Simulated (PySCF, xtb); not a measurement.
Si(Cl)(Me)2(NH2) (C2H8ClNSi), SMILES C[Si](C)(N)Cl.

xtb with GFN2-xTB at its own geometry gives an orbital gap of 6.48 eV and a dipole moment of 3.24 D.

Coordinates come from a B3LYP-D3(BJ)/def2-SVP optimisation. One conformer was computed; it need not be the lowest.

What does PySCF with PBE/def2-TZVP give? (Estimate from the structure and the level; the computed values follow.)

gap 6.14 eV (levels -6.22 and -0.08 eV), dipole 1.87 D.
